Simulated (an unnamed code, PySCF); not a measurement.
This PySCF input computes a BLYP/def2-TZVPD energy:

```python
from pyscf import gto, scf, dft

mol = gto.M(
    atom='''
    C     1.53788800   -0.00507245    0.00900371
    C     0.06007826    0.06220676   -0.07739376
    C    -0.99362372    0.71357322    0.32251957
    C    -1.10452683   -0.84476233   -0.24609088
    H     1.80518062   -0.92399338    0.55106033
    H     2.00061200   -0.08763088   -0.98291102
    H     1.97797608    0.85910783    0.52264672
    H    -1.28372466    1.35963751    1.14481047
    H    -1.49893834   -0.76279241   -1.28383829
    ''',
    basis='def2-tzvpd',
    charge=-1,
    spin=0,
    verbose=4,
)

mf = dft.RKS(mol, xc='blyp').density_fit(auxbasis='def2-universal-jkfit')
mf.grids.level = 3
mf.conv_tol = 1e-9
mf.max_cycle = 100
mf.max_memory = 1500
mf.kernel()
if not mf.converged:
    mf = mf.newton()
    mf.kernel(mf.make_rdm1())
mf.analyze()
```

**Question.** Write an input for the same energy in the unnamed code and say what it gives.

**Answer.** 
Unnamed-code input:
```yaml
crystal:
  periodic: [false, false, false]
  atoms:
    - {symbol: C, position_ang: [1.53788800, -0.00507245, 0.00900371]}
    - {symbol: C, position_ang: [0.06007826, 0.06220676, -0.07739376]}
    - {symbol: C, position_ang: [-0.99362372, 0.71357322, 0.32251957]}
    - {symbol: C, position_ang: [-1.10452683, -0.84476233, -0.24609088]}
    - {symbol: H, position_ang: [1.80518062, -0.92399338, 0.55106033]}
    - {symbol: H, position_ang: [2.00061200, -0.08763088, -0.98291102]}
    - {symbol: H, position_ang: [1.97797608, 0.85910783, 0.52264672]}
    - {symbol: H, position_ang: [-1.28372466, 1.35963751, 1.14481047]}
    - {symbol: H, position_ang: [-1.49893834, -0.76279241, -1.28383829]}
basis:
  gaussian:
    orbitals: def2-TZVPD
hamiltonian:
  xc: {name: BLYP}
total_charge: -1
output: {forces: true}
```
It gives -155.24436 Eh, and PySCF -155.24448 Eh, a difference of 0.12 mEh, from the treatment of integrals and grids.

It need not be the lowest isomer of its formula. Whether it binds its extra electron was not tested at this geometry.
